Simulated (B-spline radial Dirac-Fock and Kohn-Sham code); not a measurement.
**How the settings move the core levels of Np²⁺**

ΔSCF core binding energies without Breit or QED terms, calculated with an atomic code on a B-spline grid. Keys: rel is the Hamiltonian (dirac, or spin-free x2c and nr, where L3 and M5 stand for the whole 2p and 3d shells), method is hf or an exchange,correlation pair (spin-unpolarised, also for the hole states), nuc the nuclear model, radius_factor scales its radius, rmax is the box in bohr, h the logarithmic mesh step, order the B-spline order, points the quadrature points per cell, c_factor scales the speed of light, and damp, ndamp, maxit and tol steer the iteration. The run stops when the commutator error falls below 10·tol·max(1, Z/10), or the numerical noise floor, and the energy has settled to about 1e-8 Ha; the virial ratio is −V/T.

Base input:

```json
{"items": [{"Z": 93, "q": 2, "cfg": [[1, 0, 2], [2, 0, 2], [2, 1, 6], [3, 0, 2], [3, 1, 6], [3, 2, 10], [4, 0, 2], [4, 1, 6], [4, 2, 10], [4, 3, 14], [5, 0, 2], [5, 1, 6], [5, 2, 10], [5, 3, 5], [6, 0, 2], [6, 1, 6]], "A": 237, "rrms": 5.7436, "do": "settings", "holes": ["K", "L3", "M5"],
  "settings": [{"rel": "dirac", "method": "hf", "nuc": "fermi", "radius_factor": 1.0, "rmax": 45.0, "h": 0.3, "order": 8, "points": 10, "c_factor": 1.0, "maxit": 60, "damp": 0.5, "ndamp": 3, "tol": 1e-08}]}]}
```

The ground state converged in 11 iterations, with total energy -28846.20500 Ha, virial ratio 1.81351 and highest orbital energy -19.04 eV. ΔSCF binding energies: K (1s) 119443.8 eV, L3 (2p3/2) 17684.9 eV, M5 (3d5/2) 3687.4 eV.

Changes from the base run:

| changed setting | Δ total energy (Ha) | Δ K (eV) | Δ L3 (eV) | Δ M5 (eV) | iterations |
| --- | --- | --- | --- | --- | --- |
| h = 0.12 | -0.00024 | 0.00 | 0.00 | 0.00 | 11 |
| rel = "x2c"; rmax = 60.0; h = 0.12 | ? | ? | ? | ? | ? |
| method = "pw91,pw91" | -15.49696 | +95.18 | -55.65 | -27.90 | 10 |
| order = 7 | +0.00036 | 0.00 | 0.00 | 0.00 | 11 |
| rmax = 60.0 | 0.00000 | 0.00 | 0.00 | 0.00 | 11 |
| damp = 0.8 | 0.00000 | 0.00 | 0.00 | 0.00 | 12 |
| rmax = 60.0; c_factor = 10.0; damp = 0.8 | +2497.05609 | -15985.71 | -185.05 | +103.70 | 12 |

Question: What does the change rel = "x2c"; rmax = 60.0; h = 0.12 do?

Answer: The total energy moves by +77.68493 Ha and the binding energies by K -145.94 eV, L3 +1123.19 eV, M5 +75.51 eV; the run takes 11 iterations.
